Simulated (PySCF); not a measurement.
Cards and structures have been mixed up. Pair them.

Structures:
1. `C(N)/C=N/[H]`
2. `[GeH3]` [radical]
3. `C([CH2][InH2])(C)C`
4. `C=C[Si]([SiH3])(C=C)C=C`
5. `B1C=CC=CN1`
6. `CB1(C)OC=CC=O->1`

Card P (geometry PBE0-D3(BJ)/def2-SVP):
* Rotational constants A, B, C: 5.676, 5.362, 2.757 GHz
* Static isotropic polarisability (CAM-B3LYP/def2-SVPD): 68.1 au
* Vertical ionisation energy (ΔSCF CAM-B3LYP/def2-SVPD): 8.53 eV
* Point group: Cs
* Dipole moment (CAM-B3LYP/def2-SVPD): 2.09 D

Card Q (geometry PBE0-D3(BJ)/def2-SVP):
* Rotational constants A, B, C: 17.137, 6.042, 4.702 GHz
* Point group: Cs
* Dipole moment (PBE0-D3(BJ)/def2-SVP): 2.15 D

Card R (geometry PBE0-D3(BJ)/def2-SVP):
- Rotational constants A, B, C: 129.457, 129.406, 77.574 GHz
- Largest isotropic hyperfine couplings (means over sets of like nuclei) (unrestricted B3LYP/def2-TZVP with a decontracted core on Ge, pcH-1 on H, mean-field spin–orbit): 73Ge -202.1, 1H +56.9 (×3) MHz
- Point group: C3v
- Dipole moment (PBE0-D3(BJ)/def2-SVP): 0.01 D

Card S (geometry PBE0-D3(BJ)/def2-SVP):
* Rotational constants A, B, C: 1.332, 1.069, 0.964 GHz
* Static isotropic polarisability (B3LYP/def2-SVPD): 132.2 au
* Dipole moment (B3LYP/def2-SVPD): 0.91 D
* Point group: C1
* HOMO energy (B3LYP/def2-SVPD): -7.22 eV
* 13C chemical shifts (computed TMS as zero) by class (GIAO B3LYP/pcSseg-1): 144.9 (3 C), 144.0 (3 C) ppm

Card T (geometry PBE0-D3(BJ)/def2-SVP):
* Rotational constants A, B, C: 3.180, 1.862, 1.665 GHz
* Static isotropic polarisability (CAM-B3LYP/def2-SVPD): 80.5 au
* Vertical ionisation energy (ΔSCF CAM-B3LYP/def2-SVPD): 9.09 eV
* HOMO energy (CAM-B3LYP/def2-SVPD): -8.40 eV
* Largest of the computed one-bond spin–spin couplings (means over like bonds) (B3LYP/pcJ-1, spin–dipole term left out for some pairs): 13C–1H +189.0 (×2), 13C–1H +182.8, 13C–1H +122.7 (×6), 13C–11B +64.0 (×2), 13C–13C +63.3 (×2), 17O–13C +28.8 (×2), 17O–11B +10.6 (×2) Hz
* Lowest triplet excitation (Tamm–Dancoff) (TDA CAM-B3LYP/def2-SVPD): 2.73 eV
* Isotropic shieldings of nuclei other than C and H, by class (GIAO KT2/pcSseg-1): 89 (1 B), 34 (2 O) ppm

Card U (geometry PBE0-D3(BJ)/def2-SVP):
- Rotational constants A, B, C: 5.139, 1.314, 1.243 GHz
- Static isotropic polarisability (B3LYP/def2-SVPD): 90.9 au
- Lowest triplet excitation (Tamm–Dancoff) (TDA B3LYP/def2-SVPD): 3.78 eV
- 13C chemical shifts (computed TMS as zero) by class (GIAO KT2/pcSseg-1 (def2-TZVP on In)): 38.3 (1 C), 38.1 (1 C), 33.0 (2 C) ppm
- Vertical ionisation energy (ΔSCF B3LYP/def2-SVPD): 8.95 eV
- HOMO energy (B3LYP/def2-SVPD): -6.89 eV

Species are written as SMILES; each is one conformer at its optimised geometry, gas phase (atoms past krypton carry core potentials, spin–orbit coupling is left out). Electronic properties by PySCF. Hyperfine couplings of like nuclei are means over topologically equivalent atoms, whose single values can differ widely in one geometry. NMR classes are plain means over equivalent atoms (diastereotopic ones count apart unless rotation or inversion swaps them), as if these changed places fast.

**Question.** Which card belongs to which structure?

**Answer.** P = 5, Q = 1, R = 2, S = 4, T = 6, U = 3. What ties each card to its structure:
- 1 (card Q), C2H6N2, monoisotopic mass 58.1 u, 4 heavy atoms: an asymmetric top with C = 4.702 GHz; dipole 2.15 D.
- 2 (card R), GeH3, monoisotopic mass 76.9 u, 1 heavy atom: point group C3v; an oblate symmetric top (constants that symmetry makes equal differ by optimisation noise) with C = 77.574 GHz, the highest such constant on the cards; a dipole under 0.05 D; an open shell with its largest isotropic coupling to 73Ge.
- 3 (card U), C4H11In, monoisotopic mass 174.0 u, 5 heavy atoms: 4 C in 3 classes; an asymmetric top with C = 1.243 GHz; polarisability 90.9 au for 84 electrons. NMR values of atoms bound to In lack the spin–orbit term that these neighbours bring.
- 4 (card S), C6H12Si2, monoisotopic mass 140.0 u, 8 heavy atoms: 6 C in 2 classes; point group C1; the least shielded carbon (144.9 ppm) is a carbon bonded to C, Si and H; an asymmetric top with C = 0.964 GHz, the lowest such constant on the cards; polarisability 132.2 au for 76 electrons; dipole 0.91 D.
- 5 (card P), C4H6BN, monoisotopic mass 79.1 u, 6 heavy atoms: an asymmetric top with C = 2.757 GHz; polarisability 68.1 au for 42 electrons; dipole 2.09 D.
- 6 (card T), C5H9BO2, monoisotopic mass 112.1 u, 8 heavy atoms: an asymmetric top with C = 1.665 GHz; polarisability 80.5 au for 60 electrons.

Time and hardware: 15 timed runs behind this (inputs of 4 to 20 atoms) took 2.9 s to 4.4 min of wall time each (median 72 s), on 1 to 2 threads of various AMD EPYC, Arm Neoverse and Intel Xeon processors (where recorded). Of these: B3LYP/pcSseg-1 NMR shielding (20 atoms), 18 s on 2 threads; KT2/pcSseg-1 NMR shielding (17 atoms), 27 s on one thread; PBE0-D3(BJ)/def2-SVP geometry optimisation (6 runs, 4 to 20 atoms), 2.9 s to 2.4 min each on 1 to 2 threads; KT2/pcSseg-1 In:def2-TZVP NMR shielding (16 atoms), 76 s on one thread; TDDFT CAM-B3LYP/def2-SVPD (2 runs, 12 to 17 atoms), 39 s to 1.9 min each on one thread; TDDFT B3LYP/def2-SVPD (2 runs, 16 to 20 atoms), 3.6 to 4.4 min each on 1 to 2 threads. Each time covers all that its run computed. Some hosts were shared with other jobs, which can slow a run.
